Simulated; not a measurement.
The californium ion Cf4+, configuration [Xe] 4f14 5d10 5f(up 4.5, down 4.5) 6p6 6s(up 1, down 0) (fractional occupations, a model configuration). Calculated with a radial shooting solver on a logarithmic mesh with Libxc functionals: scalar-relativistic Kohn-Sham, r2SCAN, spin-polarised, spherical densities, finite nucleus; meta-GGA in the generalised Kohn-Sham scheme; Fermi nuclear charge, rms radius 5.84 fm (estimated from 0.836 A^(1/3) + 0.57 fm). Some entries of the table are withheld. Estimate them.

| orbital | occ. | eigenvalue (hartree) | <1/r> (bohr^-1) |
|---|---|---|---|
| 1s up | 1 | -4986.113 | 138.0 |
| 1s down | 1 | -4986.110 | 138.0 |
| 2s up | 1 | -958.4120 | 32.60 |
| 2s down | 1 | -958.4103 | 32.60 |
| 2p up | 3 | -777.7058 | 26.21 |
| 2p down | 3 | -777.7040 | 26.21 |
| 3s up | 1 | -248.6626 | 11.95 |
| 3s down | 1 | -248.6606 | 11.95 |
| 3p up | 3 | -199.0821 | 10.17 |
| 3p down | 3 | -199.0801 | 10.17 |
| 3d up | 5 | -160.0354 | 9.353 |
| 3d down | 5 | -160.0333 | 9.353 |
| 4s up | 1 | -67.20021 | 5.228 |
| 4s down | 1 | -67.19522 | 5.228 |
| 4p up | 3 | -50.99925 | 4.527 |
| 4p down | 3 | -50.99386 | 4.527 |
| 4d up | 5 | -36.05196 | 4.083 |
| 4d down | 5 | -36.04595 | 4.083 |
| 4f up | 7 | -20.76810 | 3.740 |
| 4f down | 7 | -20.76250 | 3.740 |
| 5s up | 1 | -16.64026 | 2.395 |
| 5s down | 1 | -16.63115 | 2.394 |
| 5p up | 3 | -11.50711 | 2.049 |
| 5p down | 3 | -11.49873 | 2.049 |
| 5d up | 5 | (1) | (2) |
| 5d down | 5 | (3) | (4) |
| 6s up | 1 | (5) | 1.038 |
| 6s down | 0 | (6) | 1.036 |
| 6p up | 3 | -2.44477 | 0.8344 |
| 6p down | 3 | -2.40314 | 0.8260 |
| 5f up | 4.5 | -1.77735 | 1.206 |
| 5f down | 4.5 | -1.75146 | 1.209 |

Answer. 
(1) 5d up eigenvalue (hartree): -6.42975
(2) 5d up <1/r> (bohr^-1): 1.722
(3) 5d down eigenvalue (hartree): -6.41510
(4) 5d down <1/r> (bohr^-1): 1.726
(5) 6s up eigenvalue (hartree): -3.72543
(6) 6s down eigenvalue (hartree): -3.66664

Cost: the run behind this took 0.3 s of wall time on one thread (processor not recorded).
